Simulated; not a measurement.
**Nudged elastic band run: C2H8FIn**

input.yaml

```yaml
crystal:
  periodic: [false, false, false]
  atoms:
    - { symbol: In, position_ang: [0.026957, 0.265289, 0.297435] }
    - { symbol: H, position_ang: [1.257852, 0.736681, 1.511181] }
    - { symbol: C, position_ang: [0.07972, 1.364104, -1.554027] }
    - { symbol: C, position_ang: [-1.418096, -1.196944, 0.93815] }
    - { symbol: H, position_ang: [2.348934, -0.417299, 0.957781] }
    - { symbol: F, position_ang: [2.446913, -1.096922, 0.307521] }
    - { symbol: H, position_ang: [-0.659971, 0.996326, -2.26554] }
    - { symbol: H, position_ang: [1.069948, 1.285505, -2.006573] }
    - { symbol: H, position_ang: [-0.115561, 2.423519, -1.371116] }
    - { symbol: H, position_ang: [-2.165398, -0.727348, 1.583271] }
    - { symbol: H, position_ang: [-0.934109, -1.988467, 1.512217] }
    - { symbol: H, position_ang: [-1.937288, -1.644443, 0.089801] }
magnetization:
  spin_polarized: true
basis:
  gaussian: { orbitals: def2-mTZVP }
hamiltonian:
  xc: pbe0
  dispersion: d4
neb:
  order_check: false
  images: 7
  f_tol: 0.05
  max_iterations: 60
  final_atoms:
    - { symbol: In, position_ang: [-0.02414117, -0.33659072, -0.356207] }
    - { symbol: H, position_ang: [1.68272586, 0.87726569, 1.8891447] }
    - { symbol: C, position_ang: [0.18741031, 1.36891722, -1.62965983] }
    - { symbol: C, position_ang: [-1.38486281, -1.31320567, 0.97410451] }
    - { symbol: H, position_ang: [2.0602403, 0.32785117, 1.55015628] }
    - { symbol: F, position_ang: [1.64609218, -1.4303163, -0.47342106] }
    - { symbol: H, position_ang: [-0.43697162, 1.26855564, -2.51909369] }
    - { symbol: H, position_ang: [1.2291673, 1.44553925, -1.9393355] }
    - { symbol: H, position_ang: [-0.10340682, 2.28508609, -1.11342608] }
    - { symbol: H, position_ang: [-2.04942746, -0.60464672, 1.46943776] }
    - { symbol: H, position_ang: [-0.81072244, -1.85723158, 1.72416918] }
    - { symbol: H, position_ang: [-1.99620263, -2.03122306, 0.42423173] }
  initial_path:
    images:
      - { positions_ang: [[0.026957, 0.265289, 0.297435], [1.257852, 0.736681, 1.511181], [0.07972, 1.364104, -1.554027], [-1.418096, -1.196944, 0.93815], [2.348934, -0.417299, 0.957781], [2.446913, -1.096922, 0.307521], [-0.659971, 0.996326, -2.26554], [1.069948, 1.285505, -2.006573], [-0.115561, 2.423519, -1.371116], [-2.165398, -0.727348, 1.583271], [-0.934109, -1.988467, 1.512217], [-1.937288, -1.644443, 0.089801]] }
      - { positions_ang: [[-0.01222674, 0.21629266, 0.2186589], [1.3271005, 0.68567219, 1.50173176], [0.11759729, 1.40630042, -1.58556815], [-1.42258839, -1.23590447, 0.98427066], [2.21661603, -0.36615032, 0.94406553], [2.31587782, -1.09609524, 0.25075489], [-0.57075654, 1.05228451, -2.34289055], [1.12869724, 1.34397065, -1.96794581], [-0.10940062, 2.44877813, -1.37104175], [-2.18407939, -0.75041811, 1.59329089], [-0.89419537, -1.94588789, 1.5964242], [-1.91274084, -1.75884153, 0.17835043]] }
      - { positions_ang: [[-0.05141049, 0.16729632, 0.1398828], [1.396349, 0.63466338, 1.49228253], [0.15547459, 1.44849684, -1.6171093], [-1.42708077, -1.27486494, 1.03039132], [2.08429807, -0.31500163, 0.93035006], [2.18484265, -1.09526848, 0.19398879], [-0.48154209, 1.10824302, -2.4202411], [1.18744649, 1.4024363, -1.92931861], [-0.10324024, 2.47403726, -1.37096751], [-2.20276078, -0.77348822, 1.60331077], [-0.85428173, -1.90330879, 1.6806314], [-1.88819368, -1.87324005, 0.26689985]] }
      - { positions_ang: [[-0.09059423, 0.11829998, 0.06110669], [1.4655975, 0.58365456, 1.48283329], [0.19335188, 1.49069326, -1.64865045], [-1.43157316, -1.31382541, 1.07651199], [1.9519801, -0.26385295, 0.91663458], [2.05380747, -1.09444172, 0.13722268], [-0.39232763, 1.16420153, -2.49759165], [1.24619573, 1.46090195, -1.89069142], [-0.09707985, 2.49929639, -1.37089326], [-2.22144218, -0.79655833, 1.61333066], [-0.8143681, -1.86072968, 1.7648386], [-1.86364653, -1.98763858, 0.35544928]] }
      - { positions_ang: [[-0.12977798, 0.06930364, -0.01766941], [1.534846, 0.53264575, 1.47338406], [0.23122918, 1.53288968, -1.6801916], [-1.43606554, -1.35278587, 1.12263265], [1.81966213, -0.21270427, 0.90291911], [1.92277229, -1.09361495, 0.08045658], [-0.30311317, 1.22016004, -2.5749422], [1.30494497, 1.5193676, -1.85206422], [-0.09091947, 2.52455551, -1.37081901], [-2.24012357, -0.81962845, 1.62335055], [-0.77445447, -1.81815058, 1.84904579], [-1.83909937, -2.1020371, 0.44399871]] }
      - { positions_ang: [[-0.10336878, -0.03216995, -0.10230381], [1.57181597, 0.61880074, 1.57732422], [0.22027446, 1.49189657, -1.66755865], [-1.42326486, -1.34289082, 1.08550061], [1.87980667, -0.07756541, 1.0647284], [1.85360226, -1.17779029, -0.05801283], [-0.33657778, 1.23225894, -2.56098007], [1.28600055, 1.50091051, -1.87388204], [-0.09404131, 2.46468816, -1.30647078], [-2.19244954, -0.76588301, 1.58487235], [-0.78352146, -1.82792083, 1.81782664], [-1.87837518, -2.08433359, 0.43905696]] }
      - { positions_ang: [[-0.07695958, -0.13364354, -0.1869382], [1.60878593, 0.70495572, 1.68126438], [0.20931974, 1.45090345, -1.65492571], [-1.41046418, -1.33299577, 1.04836858], [1.93995122, 0.05757345, 1.2265377], [1.78443224, -1.26196563, -0.19648224], [-0.3700424, 1.24435784, -2.54701795], [1.26705614, 1.48245342, -1.89569986], [-0.09716314, 2.4048208, -1.24212255], [-2.14477551, -0.71213758, 1.54639416], [-0.79258846, -1.83769108, 1.78660749], [-1.917651, -2.06663008, 0.43411522]] }
      - { positions_ang: [[-0.05055037, -0.23511713, -0.2715726], [1.6457559, 0.7911107, 1.78520454], [0.19836503, 1.40991033, -1.64229277], [-1.39766349, -1.32310072, 1.01123655], [2.00009576, 0.19271231, 1.38834699], [1.71526221, -1.34614096, -0.33495165], [-0.40350701, 1.25645674, -2.53305582], [1.24811172, 1.46399633, -1.91751768], [-0.10028498, 2.34495344, -1.17777431], [-2.09710149, -0.65839215, 1.50791596], [-0.80165545, -1.84746133, 1.75538833], [-1.95692681, -2.04892657, 0.42917347]] }
      - { positions_ang: [[-0.02414117, -0.33659072, -0.356207], [1.68272586, 0.87726569, 1.8891447], [0.18741031, 1.36891722, -1.62965983], [-1.38486281, -1.31320567, 0.97410451], [2.0602403, 0.32785117, 1.55015628], [1.64609218, -1.4303163, -0.47342106], [-0.43697162, 1.26855564, -2.51909369], [1.2291673, 1.44553925, -1.9393355], [-0.10340682, 2.28508609, -1.11342608], [-2.04942746, -0.60464672, 1.46943776], [-0.81072244, -1.85723158, 1.72416918], [-1.99620263, -2.03122306, 0.42423173]] }
```

Run as:

```bash
$ dft run input.yaml --threads 4 --pin off --max-ram 5120MiB --backend cpu --events-out ev --progress --plain --runs-dir out
```

Output, in part (warnings, iteration lines, the closing report on the highest movable image, with atoms numbered from 0):

```
NEB end point (image 0): max|allowed force component| = 2.155e-2 eV/Å (the criterion of neb.relax_end_points is 1.000e-2)
NEB end point (image 8): max|allowed force component| = 1.248e-2 eV/Å (the criterion of neb.relax_end_points is 1.000e-2)
NEB iter   1: max|band force component| = 1.650e0 eV/Å  barrier→ = 0.5816 eV  barrier← = 1.1149 eV  Δτ_max = 0.2000 Å  (262 SCF iters)
NEB iter   2: max|band force component| = 2.036e0 eV/Å  barrier→ = 0.4459 eV  barrier← = 0.9792 eV  Δτ_max = 0.1007 Å  (213 SCF iters)
NEB iter   3: max|band force component| = 1.063e0 eV/Å  barrier→ = 0.3168 eV  barrier← = 0.8501 eV  Δτ_max = 0.1992 Å  (217 SCF iters)
NEB iter   4: max|band force component| = 8.208e-1 eV/Å  barrier→ = 0.3092 eV  barrier← = 0.8425 eV  Δτ_max = 0.2000 Å  (215 SCF iters)
NEB iter   5: max|band force component| = 1.783e0 eV/Å  barrier→ = 0.2960 eV  barrier← = 0.8293 eV  Δτ_max = 0.1012 Å  (214 SCF iters)
NEB iter   6: max|band force component| = 1.906e0 eV/Å  barrier→ = 0.2875 eV  barrier← = 0.8208 eV  Δτ_max = 0.0505 Å  (210 SCF iters)
NEB iter   7: max|band force component| = 6.645e-1 eV/Å  barrier→ = 0.2784 eV  barrier← = 0.8117 eV  Δτ_max = 0.1009 Å  (212 SCF iters)
NEB iter   8: max|band force component| = 5.310e-1 eV/Å  barrier→ = 0.2643 eV  barrier← = 0.7976 eV  CI = image 4  Δτ_max = 0.1948 Å  (213 SCF iters)
NEB iter   9: max|band force component| = 7.840e0 eV/Å  barrier→ = 0.6606 eV  barrier← = 1.1939 eV  CI = image 1  Δτ_max = 0.1017 Å  (209 SCF iters)
NEB iter  10: max|band force component| = 7.075e0 eV/Å  barrier→ = 0.5663 eV  barrier← = 1.0995 eV  CI = image 1  Δτ_max = 0.2000 Å  (213 SCF iters)
NEB iter  11: max|band force component| = 3.856e0 eV/Å  barrier→ = 0.2615 eV  barrier← = 0.7948 eV  CI = image 1  Δτ_max = 0.2000 Å  (209 SCF iters)
NEB iter  12: max|band force component| = 4.362e0 eV/Å  barrier→ = 0.3581 eV  barrier← = 0.8913 eV  CI = image 5  Δτ_max = 0.1957 Å  (209 SCF iters)
NEB iter  13: max|band force component| = 1.285e0 eV/Å  barrier→ = 0.3402 eV  barrier← = 0.8734 eV  CI = image 5  Δτ_max = 0.2000 Å  (207 SCF iters)
NEB iter  14: max|band force component| = 1.098e1 eV/Å  barrier→ = 1.0914 eV  barrier← = 1.6246 eV  CI = image 3  Δτ_max = 0.1022 Å  (214 SCF iters)
NEB iter  15: max|band force component| = 1.143e1 eV/Å  barrier→ = 1.1660 eV  barrier← = 1.6993 eV  CI = image 3  Δτ_max = 0.1976 Å  (215 SCF iters)
NEB iter  16: max|band force component| = 1.415e1 eV/Å  barrier→ = 1.3999 eV  barrier← = 1.9332 eV  CI = image 5  Δτ_max = 0.1005 Å  (213 SCF iters)
NEB iter  17: max|band force component| = 7.816e0 eV/Å  barrier→ = 0.6447 eV  barrier← = 1.1780 eV  CI = image 5  Δτ_max = 0.2000 Å  (211 SCF iters)
NEB iter  18: max|band force component| = 6.939e0 eV/Å  barrier→ = 0.5461 eV  barrier← = 1.0793 eV  CI = image 5  Δτ_max = 0.1988 Å  (211 SCF iters)
NEB iter  19: max|band force component| = 8.063e0 eV/Å  barrier→ = 0.6283 eV  barrier← = 1.1615 eV  CI = image 5  Δτ_max = 0.1984 Å  (209 SCF iters)
NEB iter  20: max|band force component| = 6.339e0 eV/Å  barrier→ = 0.5738 eV  barrier← = 1.1071 eV  CI = image 5  Δτ_max = 0.2000 Å  (208 SCF iters)
NEB iter  21: max|band force component| = 5.270e0 eV/Å  barrier→ = 0.4507 eV  barrier← = 0.9840 eV  CI = image 5  Δτ_max = 0.1973 Å  (204 SCF iters)
NEB iter  22: max|band force component| = 5.340e0 eV/Å  barrier→ = 0.4275 eV  barrier← = 0.9608 eV  CI = image 5  Δτ_max = 0.1992 Å  (203 SCF iters)
NEB iter  23: max|band force component| = 4.571e0 eV/Å  barrier→ = 0.4113 eV  barrier← = 0.9445 eV  CI = image 5  Δτ_max = 0.1991 Å  (210 SCF iters)
NEB iter  24: max|band force component| = 3.392e0 eV/Å  barrier→ = 0.3046 eV  barrier← = 0.8379 eV  CI = image 5  Δτ_max = 0.2000 Å  (210 SCF iters)
NEB iter  25: max|band force component| = 2.561e0 eV/Å  barrier→ = 0.1981 eV  barrier← = 0.7314 eV  CI = image 5  Δτ_max = 0.1996 Å  (210 SCF iters)
NEB iter  26: max|band force component| = 2.631e0 eV/Å  barrier→ = 0.2285 eV  barrier← = 0.7617 eV  CI = image 5  Δτ_max = 0.2000 Å  (208 SCF iters)
NEB iter  27: max|band force component| = 1.420e0 eV/Å  barrier→ = 0.1805 eV  barrier← = 0.7137 eV  CI = image 5  Δτ_max = 0.2000 Å  (207 SCF iters)
NEB iter  28: max|band force component| = 4.971e0 eV/Å  barrier→ = 0.2973 eV  barrier← = 0.8306 eV  CI = image 6  Δτ_max = 0.1000 Å  (209 SCF iters)
NEB iter  29: max|band force component| = 3.962e0 eV/Å  barrier→ = 0.2357 eV  barrier← = 0.7689 eV  CI = image 6  Δτ_max = 0.2000 Å  (212 SCF iters)
NEB iter  30: max|band force component| = 3.024e0 eV/Å  barrier→ = 0.1752 eV  barrier← = 0.7085 eV  CI = image 4  Δτ_max = 0.2000 Å  (209 SCF iters)
NEB iter  31: max|band force component| = 2.657e0 eV/Å  barrier→ = 0.1108 eV  barrier← = 0.6441 eV  CI = image 4  Δτ_max = 0.2000 Å  (210 SCF iters)
NEB iter  32: max|band force component| = 1.106e0 eV/Å  barrier→ = 0.1604 eV  barrier← = 0.6936 eV  CI = image 6  Δτ_max = 0.2000 Å  (205 SCF iters)
NEB iter  33: max|band force component| = 8.652e-1 eV/Å  barrier→ = 0.3930 eV  barrier← = 0.9263 eV  CI = image 6  Δτ_max = 0.0999 Å  (213 SCF iters)
NEB iter  34: max|band force component| = 3.698e-1 eV/Å  barrier→ = 0.2962 eV  barrier← = 0.8294 eV  CI = image 6  Δτ_max = 0.1007 Å  (214 SCF iters)
NEB iter  35: max|band force component| = 7.321e-1 eV/Å  barrier→ = 0.3610 eV  barrier← = 0.8943 eV  CI = image 6  Δτ_max = 0.0500 Å  (212 SCF iters)
NEB iter  36: max|band force component| = 6.275e-1 eV/Å  barrier→ = 0.3562 eV  barrier← = 0.8894 eV  CI = image 6  Δτ_max = 0.0506 Å  (213 SCF iters)
NEB iter  37: max|band force component| = 6.575e-1 eV/Å  barrier→ = 0.3438 eV  barrier← = 0.8770 eV  CI = image 6  Δτ_max = 0.1015 Å  (208 SCF iters)
NEB iter  38: max|band force component| = 6.397e-1 eV/Å  barrier→ = 0.3200 eV  barrier← = 0.8532 eV  CI = image 6  Δτ_max = 0.1014 Å  (213 SCF iters)
NEB iter  39: max|band force component| = 5.007e-1 eV/Å  barrier→ = 0.3176 eV  barrier← = 0.8509 eV  CI = image 6  Δτ_max = 0.1013 Å  (204 SCF iters)
NEB iter  40: max|band force component| = 2.234e0 eV/Å  barrier→ = 0.3090 eV  barrier← = 0.8423 eV  CI = image 6  Δτ_max = 0.0503 Å  (209 SCF iters)
NEB iter  41: max|band force component| = 1.946e-1 eV/Å  barrier→ = 0.3127 eV  barrier← = 0.8459 eV  CI = image 6  Δτ_max = 0.1004 Å  (215 SCF iters)
NEB iter  42: max|band force component| = 3.911e-1 eV/Å  barrier→ = 0.3130 eV  barrier← = 0.8463 eV  CI = image 6  Δτ_max = 0.1003 Å  (210 SCF iters)
NEB iter  43: max|band force component| = 3.545e-1 eV/Å  barrier→ = 0.3125 eV  barrier← = 0.8458 eV  CI = image 6  Δτ_max = 0.1046 Å  (202 SCF iters)
NEB iter  44: max|band force component| = 2.098e-1 eV/Å  barrier→ = 0.3119 eV  barrier← = 0.8451 eV  CI = image 6  Δτ_max = 0.0997 Å  (201 SCF iters)
NEB iter  45: max|band force component| = 2.221e-1 eV/Å  barrier→ = 0.3117 eV  barrier← = 0.8450 eV  CI = image 6  Δτ_max = 0.0501 Å  (201 SCF iters)
NEB iter  46: max|band force component| = 1.563e-1 eV/Å  barrier→ = 0.3117 eV  barrier← = 0.8449 eV  CI = image 6  Δτ_max = 0.0502 Å  (197 SCF iters)
NEB iter  47: max|band force component| = 2.863e-1 eV/Å  barrier→ = 0.3116 eV  barrier← = 0.8448 eV  CI = image 6  Δτ_max = 0.0250 Å  (195 SCF iters)
NEB iter  48: max|band force component| = 7.391e-2 eV/Å  barrier→ = 0.3114 eV  barrier← = 0.8447 eV  CI = image 6  Δτ_max = 0.0500 Å  (191 SCF iters)
NEB iter  49: max|band force component| = 1.319e-1 eV/Å  barrier→ = 0.3113 eV  barrier← = 0.8446 eV  CI = image 6  Δτ_max = 0.0252 Å  (202 SCF iters)
NEB iter  50: max|band force component| = 7.249e-2 eV/Å  barrier→ = 0.3112 eV  barrier← = 0.8444 eV  CI = image 6  Δτ_max = 0.0250 Å  (193 SCF iters)
NEB iter  51: max|band force component| = 1.641e-1 eV/Å  barrier→ = 0.3111 eV  barrier← = 0.8443 eV  CI = image 6  Δτ_max = 0.0126 Å  (185 SCF iters)
NEB iter  52: max|band force component| = 3.382e-2 eV/Å  barrier→ = 0.3110 eV  barrier← = 0.8442 eV  CI = image 6  Δτ_max = 0.0000 Å  (383 SCF iters)
Total energy: -10090.88840698 eV, -370.8333091068 hartree
Atom 0 at    -0.001537     0.039719     0.039886 Å, force    -0.004783    -0.003220    -0.002839 eV/Å
Atom 1 at     1.326773     0.639759     1.448089 Å, force    -0.001263     0.000681     0.001354 eV/Å
Atom 2 at     0.206309     1.387713    -1.603808 Å, force    -0.006907     0.000670    -0.002110 eV/Å
Atom 3 at    -1.363314    -1.288719     1.011070 Å, force    -0.002651     0.006476    -0.000896 eV/Å
Atom 4 at     1.845538    -0.108230     0.997414 Å, force     0.001570    -0.002291    -0.002408 eV/Å
Atom 5 at     2.014219    -0.983309     0.207027 Å, force     0.002591     0.003753     0.003182 eV/Å
Atom 6 at    -0.485707     1.150378    -2.412134 Å, force     0.002573    -0.001256     0.001805 eV/Å
Atom 7 at     1.228218     1.324105    -1.978079 Å, force     0.001584    -0.000429    -0.000314 eV/Å
Atom 8 at     0.020713     2.412868    -1.279519 Å, force     0.003239    -0.000295     0.002273 eV/Å
Atom 9 at    -1.963667    -0.751890     1.747394 Å, force     0.005468    -0.001181     0.000511 eV/Å
Atom 10 at    -0.790292    -2.059852     1.525749 Å, force     0.000108    -0.002021     0.000632 eV/Å
Atom 11 at    -2.037351    -1.762543     0.297011 Å, force    -0.001529    -0.000887    -0.001189 eV/Å
Dipole moment:    -0.601753     0.246817    -0.110511 e Å
```

The run converged. A vibrational analysis at the climbing image gives one clearly imaginary mode, 970i cm⁻¹: a first-order saddle point. The orbitals were unrestricted but ended closed-shell.

Final band (atoms are numbered from 1 in the order of the input):

```
image  path coordinate (Å)  energy (eV)  In1–H2 (Å)  H5–F6 (Å)  In1–F6 (Å)
    0                 0.00         0.00        1.79       0.95        2.78
    1                 0.33         0.00        1.79       0.95        2.76
    2                 0.67         0.00        1.79       0.95        2.77
    3                 1.00         0.00        1.80       0.95        2.75
    4                 1.34         0.02        1.81       0.95        2.66
    5                 1.67         0.11        1.88       0.99        2.46
    6                 2.01         0.31        2.03       1.19        2.27
    7                 2.84        -0.45        2.59       2.03        2.02
    8                 3.67        -0.53        3.07       2.71        2.00
```

Run time: 30 min on 4 threads of Arm Neoverse N1, on a shared host, peak memory 0.41 GiB.
